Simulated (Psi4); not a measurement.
ClK (SMILES [Cl][K]), singlet, at a GFN2-xTB geometry (such geometries of metal compounds can be far from the true shape).

The Psi4 input:
```
memory 2 GB

molecule {
0 1
K    -0.00000000   -0.00000000   -1.21784993
Cl    0.00000000    0.00000000    1.36112639
}

set {
  basis sto-3g
}

energy('bhhlyp')
print_variables()
```

Question: What does this run give for the total energy, dipole moment, nuclear repulsion energy, number of basis functions?

Answer: 
```json
{
 "total_energy": "-1049.086764 Ha",
 "dipole_moment": "8.82 D",
 "nuclear_repulsion_energy": "66.2760 Eh",
 "number_of_basis_functions": "22"
}
```
